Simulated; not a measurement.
Gas-phase electronic energies from the program, PBE0-D4/def2-TZVP geometries. CBS: MP2 limit from def2 TZ/QZ plus the TZ coupled-cluster correction, frozen cores. This one scheme is used for every species. Functionals use def2-TZVPP. B3LYP here is the variant with VWN-RPA as its local correlation; programs differ in this. Each species was taken in one conformer, which may not be the lowest.

`COB(C)N` + `NB(O)Cl` → `CB(N)B(O)Cl` + `CON`  (formal exchange of groups at a B–O bond)

```
         level  ΔE (kJ/mol)
       PBE0-D4        447.1
      B3LYP-D4        450.1
       ωB97M-V        456.3
        r2SCAN        455.5
          PBE0        447.3
MP2/def2-TZVPP        470.7
  HF/CBS(def2)        483.1
CCSD/CBS(def2)        461.7
```

Q: What does CCSD(T)/CBS give? (An estimate is asked.)

A: Computed: +456.1 kJ/mol. The listed levels differ from it by -9.0, -6.0, 0.2, -0.6, -8.8, 14.6, 27.0, 5.6 kJ/mol.

Largest T1 diagnostic among the species: 0.013.

In def2-TZVPP, CCSD(T) changes the Hartree–Fock value by −29.3 kJ/mol (the triples alone add −5.5 kJ/mol) and MP2 changes it by −10.9 kJ/mol. From PBE to PBE0 (25 % exact exchange), in def2-TZVPP and without D4, ΔE moves by +18.5 kJ/mol.

CCSD(T)/CBS has its own doubt, a few kJ/mol and more with outer-core shells, so smaller differences from it don't rank the levels.

Wall-clock times of runs on species here (7 to 13 atoms): PBE0-D4/def2-TZVPP single point (4 runs), 1.9 to 12 s each; PBE0-D4/def2-TZVP vibrational analysis (3 runs), 54 s to 3.6 min each. They ran on 2 to 4 threads of AMD EPYC 7R13 (where recorded). Some hosts were shared, and the program was a development build.
